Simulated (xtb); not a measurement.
Cl4V (SMILES [Cl][V]([Cl])([Cl])[Cl]), doublet, at a GFN2-xTB geometry (such geometries of metal compounds can be far from the true shape).

The xtb input:
```
$ xtb coord --gfn 1 --uhf 1 --json

# file coord
$coord
      0.0000000000       0.0000000000       0.0000000000  v
      3.1868511063      -0.7379379005      -2.0301356859  cl
      1.1939600326       0.5799185295       3.6138866916  cl
     -1.7186412061       2.9297697597      -1.8123864563  cl
     -2.6621699139      -2.7717503887       0.2286354505  cl
$end
```

Q: What does this run give for the dipole moment, Mulliken partial charges in atom order, total energy?

A: 
* **dipole moment**: 0.00 D
* **Mulliken partial charges in atom order**: V1 0.35, Cl2 -0.09, Cl3 -0.09, Cl4 -0.09, Cl5 -0.09
* **total energy**: -18.4749 Eh
